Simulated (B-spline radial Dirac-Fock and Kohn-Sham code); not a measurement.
# Characteristic X-ray lines: Pu⁵⁺

System: Pu⁵⁺, 1s2 2s2 2p6 3s2 3p6 3d10 4s2 4p6 4d10 4f14 5s2 5p6 5d10 5f3 6s2 6p6.

The computed values come from an atomic code on a B-spline grid: multi-electron Dirac-Fock with separately optimised hole states, Breit and Lamb-shift corrections added in first order. A line energy is the difference of two single-hole energies; the list is a selection of electric-dipole transitions between resolved j subshells. Correlation energy is missing from these numbers.

| line | energy (eV) | wavelength (Å) |
| --- | --- | --- |
| Kβ2' (K-N3) | 120648.9 | 0.10276 |
| Kβ2'' (K-N2) | 120387.3 | 0.10299 |
| Kβ1 (K-M3) | 117205.4 | 0.10578 |
| Kβ3 (K-M2) | 116221.5 | 0.10668 |
| Kα1 (K-L3) | 103724.0 | 0.11953 |
| Kα2 (K-L2) | 99513.8 | 0.12459 |
| Lγ4 (L1-O3) | 22890.9 | 0.54163 |
| Lγ6 (L2-O4) | 22151.9 | 0.55970 |
| Lγ3 (L1-N3) | 21982.2 | 0.56402 |
| Lγ2 (L1-N2) | 21720.5 | 0.57082 |
| Lγ1 (L2-N4) | 21412.7 | 0.57902 |
| Lγ5 (L2-N1) | 20699.0 | 0.59899 |
| Lβ3 (L1-M3) | 18538.6 | 0.66879 |
| Lβ1 (L2-M4) | 18291.5 | 0.67783 |
| Lβ5 (L3-O5) | 17951.4 | 0.69067 |
| Lβ7 (L3-O1) | 17699.4 | 0.70050 |
| Lβ4 (L1-M2) | 17554.7 | 0.70627 |
| Lβ2 (L3-N5) | 17250.4 | 0.71873 |
| Lβ15 (L3-N4) | 17202.6 | 0.72073 |
| Lβ6 (L3-N1) | 16488.9 | 0.75193 |
| Lη (L2-M1) | 16324.4 | 0.75950 |
| Lα1 (L3-M5) | 14276.0 | 0.86848 |
| Lα2 (L3-M4) | 14081.3 | 0.88049 |
| Lℓ (L3-M1) | 12114.3 | 1.0235 |
| Mγ (M3-N5) | 3769.0 | 3.2896 |
| Mβ (M4-N6) | 3536.2 | 3.5062 |
| Mα1 (M5-N7) | 3353.7 | 3.6969 |
| Mα2 (M5-N6) | 3341.5 | 3.7104 |
| Mζ1 (M5-N3) | 2649.0 | 4.6804 |
| Mζ2 (M4-N2) | 2582.0 | 4.8019 |
